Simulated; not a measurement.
## Match the barriers

Saddle point of C2H11GeN, closed shell (C₂H₇N (CNC) + GeH₄ → C₂H₉GeN ([CH3][N]([CH3])[GeH3]) + H₂; bonds formed: Ge1–N7, H2–H6; bonds broken: Ge1–H2, H6–N7), PBE0-D4/def2-TZVP structure:

Ge1  (-0.150, 1.505, -0.698)
H2  (-1.420, 0.153, -1.720)
H3  (0.512, 1.710, -2.063)
H4  (-1.434, 2.285, -0.405)
H5  (0.900, 2.017, 0.357)
H6  (-0.885, -0.462, -0.880)
N7  (-0.102, -0.359, 0.005)
C8  (1.165, -1.041, -0.204)
C9  (-0.652, -0.505, 1.342)
H10  (1.410, -1.020, -1.268)
H11  (1.090, -2.084, 0.116)
H12  (1.975, -0.562, 0.355)
H13  (-1.671, -0.112, 1.353)
H14  (-0.056, 0.037, 2.082)
H15  (-0.683, -1.561, 1.626)
(Å)

Basis: def2-TZVPP, with def2-QZVPP for the basis limit; cores frozen in the correlated methods. Filled d shells of the heavier atoms are correlated. The def2 sets are not built for correlating such inner shells, so the correlated values are less sure here. Extrapolation: Hartree–Fock as exp(−7.88 √X), correlation as X^−2.97. Four methods, as single points on the PBE0-D4 structures, gave these electronic barriers from the start structure: 1.834, 1.956, 2.123, 2.735 eV.

The methods were, in alphabetical order, CCSD(T), HF, PBE-D4, r2SCAN-D4. Which gave which? (Judge from chemistry; the calculation decides.)

By the calculation: PBE-D4 1.834; r2SCAN-D4 1.956; CCSD(T) 2.123; HF 2.735 eV. For comparison, CCSD(T) at an estimated basis limit (MP2 extrapolated from triple and quadruple zeta, plus CCSD(T) − MP2 in triple zeta) gives 2.139 eV.

T1 diagnostic: at most 0.012.

Labels in which every atom is bracketed show which atoms are joined, not bond orders.

For scale, one of the runs: CCSD(T)/def2-TZVPP, 295 basis functions, launched by `dft run in.yaml --threads 8 --pin off --events-out ev --progress --plain --max-ram 19148MiB`. The run took 4.5 min on 8 CPU threads of an Arm Neoverse V2 (shared host), with 9.6 GiB of host memory at its peak.
